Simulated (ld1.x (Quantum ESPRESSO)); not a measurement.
# Scattering properties, TM potential for Np (Z = 93)

Np (Z = 93), norm-conserving Troullier–Martins (Kleinman–Bylander form), made with ld1.x (Quantum ESPRESSO) 7.5 (LDA (PZ), scalar-relativistic). Core [Xe] 4f14 5d10 6s2, reference 5f3.5 6p6 6d1.5 7s2 7p0. Waves: 6p (bound): rc 2.80 bohr; 6d (bound): rc 2.50 bohr; 5f (bound): rc 1.40 bohr; 7s (bound): rc 3.15 bohr. Local part: the s channel. Core correction: a·sin(br)/r model core inside 0.80 bohr.

The phase is arctan(r·u′/u) with u = r·R(r), unwrapped; energies in Ry, scanned from -4 to 5 Ry. A pole is an energy at which the radial function vanishes at the test radius. The pseudo phase is shifted by a multiple of π to meet the all-electron one at the reference energy, and phase errors are pseudo minus all-electron; the curves can meet again beyond the range given. Levels narrower than the energy grid can be missing from the lists of poles.

Question: For each channel, where are the poles, and over which energies does the pseudopotential scatter like the atom?

Answer:

| channel | radius (bohr) | reference energy (Ry) | poles, all-electron | poles, pseudo | unbroken range about the reference energy with phases within 0.05 rad | phase error 1 Ry above the reference energy (rad) |
| --- | --- | --- | --- | --- | --- | --- |
| s | 3.40 | -0.34 | -3.78, 1.26 | 1.06, 4.01 | -3.7 to 1.4 | -0.019 |
| p | 3.40 | -1.85 | -1.77, 2.66 | -1.76, 3.88 | below -0.5 | +0.024 |
| d | 3.40 | -0.21 | 0.38, 4.84 | 0.40 | below 1.3 | +0.019 |
| f | 3.40 | -0.44 | -0.40, 2.88 | -0.39, 4.65 | -0.5 to 0.2 | +0.118 |

Phases in the p channel:

| E (Ry) | all-electron | pseudo |
| --- | --- | --- |
| -4.00 | 1.408 | 1.409 |
| -3.52 | 1.393 | 1.395 |
| -3.04 | 1.371 | 1.374 |
| -2.56 | 1.332 | 1.336 |
| -2.08 | 1.143 | 1.155 |
| -1.60 | -1.694 | -1.688 |
| -1.12 | -1.802 | -1.786 |
| -0.64 | -1.892 | -1.857 |
| -0.16 | -2.060 | -1.963 |
| 0.32 | -2.601 | -2.188 |
| 0.80 | -3.948 | -2.889 |
| 1.28 | -4.432 | -3.994 |
| 1.76 | -4.587 | -4.389 |
| 2.24 | -4.666 | -4.537 |
| 2.72 | -4.718 | -4.614 |
| 3.20 | -4.761 | -4.663 |
| 3.68 | -4.806 | -4.699 |
| 4.16 | -4.861 | -4.730 |
| 4.64 | -4.950 | -4.758 |

The calculation behind this took 2.9 s (wall time) on one thread (processor not recorded).
